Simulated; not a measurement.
Removal energies from the astatine ion At2+, [Hg] 6p(1/2: 2, 3/2: 1), by Delta-SCF beside the eigenvalue of the level emptied. Calculated with a radial shooting solver on a logarithmic mesh with Libxc functionals: Dirac Kohn-Sham, relativistic LDA (MacDonald-Vosko exchange, VWN5 correlation), spin-unpolarised, spherical densities, finite nucleus; Fermi nuclear charge, rms radius of each element as measured or else 0.836 A^(1/3) + 0.57 fm. Sub-shells are occupied by j as written (lower j first in brackets).

removed from                                  final configuration  Delta-SCF (eV)  -eigenvalue (eV)
6p3/2                                     [Hg] 6p(1/2: 2, 3/2: 0)          26.366            21.906
6p1/2                                     [Hg] 6p(1/2: 1, 3/2: 1)          30.561            25.647
6s1/2                       [Xe] 4f14 5d10 6s1 6p(1/2: 2, 3/2: 1)          42.295            36.781
5d5/2         [Xe] 4f14 5d(3/2: 4, 5/2: 5) 6s2 6p(1/2: 2, 3/2: 1)          64.250            56.304

Run times: 5 timed runs behind this needed 0.13 s of wall time each, on one thread (processor not recorded).
